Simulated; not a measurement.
Calculated with an electronic-structure code (gas phase, PBE0-D4/def2-TZVP geometries, no zero-point term in ΔE). CBS: MP2 limit from def2 TZ/QZ plus the TZ coupled-cluster correction, frozen cores. This one scheme is used for every species. DFT in def2-TZVPP. One conformer a species, not always the lowest.

Consider the formal exchange of groups at a C–C bond: `CCCF` + `C#CCCCCC` → `C#CCCCCCCC` + fluoromethane.

```
     species  BLYP-D4 energy (Eh)
      `CCCF`           -218.39557
  `C#CCCCCC`           -273.88442
`C#CCCCCCCC`           -352.49829
        `CF`           -139.77410
```

Work out ΔE.

ΔE = (-352.49829) + (-139.77410) − (-218.39557) − (-273.88442) = 0.00760 Eh = +0.21 eV. CCSD(T)/CBS gives +0.18 eV.

Largest T1 diagnostic among the species: 0.010.

In def2-TZVPP, CCSD(T) changes the Hartree–Fock value by −0.05 eV (the triples alone add −0.01 eV) and MP2 changes it by −0.06 eV. The D4 term adds −0.04 eV with B3LYP and −0.03 eV with PBE0; it sums over pairs of atoms, weighted by their polarisabilities, and B3LYP, whose exchange is more repulsive, gets the larger term. Leaving LDA and LC-ωPBE aside and taking each functional with its dispersion term where it has one, the values, not all of them listed here, spread over 0.04 eV, from revPBE-D4 to r2SCAN-D4.

B3LYP here is the variant with VWN-RPA as its local correlation; programs differ in this.

Wall times of runs on species here (5 to 25 atoms): PBE0-D4/def2-TZVPP single point (4 runs), 0.55 to 11 s each on 2 to 4 threads, plus one NVIDIA H100 GPU for 2 of the runs; PBE0-D4/def2-TZVP vibrational analysis (2 runs), 7.5 to 71 s each on 2 to 4 threads. They ran on AMD EPYC 7R13 or Intel Xeon Platinum 8175M (where recorded). Some hosts and some GPUs were shared with other jobs. The program was a development build.
